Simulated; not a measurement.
Reactions of C2H6GeSe, SMILES `C=C[Se][GeH3]`.

Calculated with an electronic-structure code (gas phase, PBE0-D4/def2-TZVP geometries, no zero-point term in ΔE). CCSD(T)/CBS is the MP2 limit (def2-TZVPP, def2-QZVPP) plus CCSD(T) − MP2 in def2-TZVPP, frozen cores. This one scheme is used for every species, atoms too. Functionals use def2-TZVPP. B3LYP here is the variant with VWN-RPA as its local correlation; programs differ in this. No spin–orbit coupling; open shells (•) take unrestricted orbitals. Spin–orbit coupling would lower the free atoms: a little for C; clearly for Ge, Se. def2 core potentials past Kr. For Ge, I, Se, Sn outer-core shells are correlated without core-valence functions, so the limit isn't a true one: a few kJ/mol of doubt a bond, and 10 to 20 or more in all where bonds break to atoms. Scalar relativity is left out up to krypton. Each species was taken in one conformer, which may not be the lowest.

```json
{"reaction": "`C=C[Se][GeH3]` + `C=O` → `O=C[Se][GeH3]` + ethylene", "B3LYP-D4 (kJ/mol)": "-55"}
{"reaction": "`C=C[Se][GeH3]` + `[CH3][Sn]([CH3])([CH3])[Cl]` → `C=C[Se][Sn]([CH3])([CH3])[CH3]` + `[Cl][GeH3]`", "B3LYP-D4 (kJ/mol)": "12"}
{"reaction": "`C=C[Se][GeH3]` + CH₃OH → `C=C[Se]CO` + GeH₄", "B3LYP-D4 (kJ/mol)": "81"}
{"reaction": "`C=C[Se][GeH3]` → 2 C• + Ge• + 6 H• + Se•", "B3LYP-D4 (kJ/mol)": "3345"}
{"reaction": "`C=C[Se][GeH3]` + `CC(=S)[SiH2]O` → `C[C](=S)[GeH3]` + `C=C[Se][SiH2]O`", "B3LYP-D4 (kJ/mol)": "15"}
{"reaction": "`C=C[Se][GeH3]` → `C=[C]([GeH3])[SeH]`", "B3LYP-D4 (kJ/mol)": "67"}
{"reaction": "`C=C[Se][GeH3]` + HI → `C=CI` + `[GeH3][SeH]`", "B3LYP-D4 (kJ/mol)": "6"}
{"reaction": "`C=C[Se][GeH3]` + `C=N` → `C=C[Se]C=N` + GeH₄", "B3LYP-D4 (kJ/mol)": "67"}
{"reaction": "`C=C[Se][GeH3]` + BH₃ → `B[Se]C=C` + GeH₄", "B3LYP-D4 (kJ/mol)": "-50"}
{"reaction": "`C=C[Se][GeH3]` + `F[SiH](F)F` → `C=C[Se][Si](F)(F)F` + GeH₄", "B3LYP-D4 (kJ/mol)": "3"}
```

(1) Give the CCSD(T)/CBS values in the same order. (Estimate.)

Largest T1 diagnostic: 0.015, for `C=O`.

Answers

(1) The program gave: -49, 9, 83, 3361, 8, 61, 3, 76, -52, 5 kJ/mol.

Wall-clock times of runs on species here (2 to 19 atoms): PBE0-D4/def2-TZVPP single point (23 runs), 0.35 to 16 s each on 2 to 4 threads, plus one NVIDIA H100 GPU for 3 of the runs; PBE0-D4/def2-TZVP vibrational analysis (16 runs), 3.5 s to 8.1 min each on 2 to 4 threads, plus one NVIDIA H100 GPU for one of the runs. They ran on various AMD EPYC, Arm Neoverse and Intel Xeon processors (where recorded). Some hosts and some GPUs were shared with other jobs. The program was a development build.
